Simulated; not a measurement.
Reactions of `FC[NH][AlH][SH]`.

Calculated with an electronic-structure code (gas phase, PBE0-D4/def2-TZVP geometries, no zero-point term in ΔE). CCSD(T)/CBS is the MP2 limit (def2-TZVPP, def2-QZVPP) plus CCSD(T) − MP2 in def2-TZVPP, frozen cores. This one scheme is used for every species. Each species was taken in one conformer, which may not be the lowest.

```json
{"reaction": "`FC[NH][AlH][SH]` + `CN[SiH2]Cl` → `C[NH][AlH][SH]` + `FCN[SiH2]Cl`", "CCSD(T)/CBS(def2) (kJ/mol)": "?"}
{"reaction": "`FC[NH][AlH][SH]` + `CC` → `C[CH2][AlH][SH]` + `NCF`", "CCSD(T)/CBS(def2) (kJ/mol)": "?"}
{"reaction": "`FC[NH][AlH][SH]` + `[SiH3][SiH2]Cl` → `[SiH3][AlH][SH]` + `FCN[SiH2]Cl`", "CCSD(T)/CBS(def2) (kJ/mol)": "24"}
{"reaction": "`FC[NH][AlH][SH]` + `C[Si](O)(F)Cl` → `FC[NH][AlH2]` + `O[Si](F)(Cl)CS`", "CCSD(T)/CBS(def2) (kJ/mol)": "181"}
{"reaction": "`FC[NH][AlH][SH]` + `CBO` → `[OH][AlH][SH]` + `CBNCF`", "CCSD(T)/CBS(def2) (kJ/mol)": "-40"}
{"reaction": "`FC[NH][AlH][SH]` + `[SiH3]CN[SiH2]Cl` → `[SiH3]C[NH][AlH][SH]` + `FCN[SiH2]Cl`", "CCSD(T)/CBS(def2) (kJ/mol)": "8"}
{"reaction": "`FC[NH][AlH][SH]` + `CC[SiH2]C` → `C[CH2][AlH][SH]` + `C[SiH2]NCF`", "CCSD(T)/CBS(def2) (kJ/mol)": "43"}
```

Q: Fill in the missing values. (Best estimate.)

A: The calculation gave: `FC[NH][AlH][SH]` + `CN[SiH2]Cl` → `C[NH][AlH][SH]` + `FCN[SiH2]Cl`: +8.9 kJ/mol; `FC[NH][AlH][SH]` + `CC` → `C[CH2][AlH][SH]` + `NCF`: +97.2 kJ/mol.

Largest T1 diagnostic: 0.013, for `[SiH3][AlH][SH]`.

Wall-clock times of runs on species here (6 to 14 atoms): PBE0-D4/def2-TZVPP single point (19 runs), 0.65 to 8.5 s each on 2 to 4 threads; CCSD(T)/def2-QZVPP single point, 4.8 min on 2 threads. They ran on various Arm Neoverse and Intel Xeon processors (where recorded). Some hosts were shared with other jobs. The program was a development build.
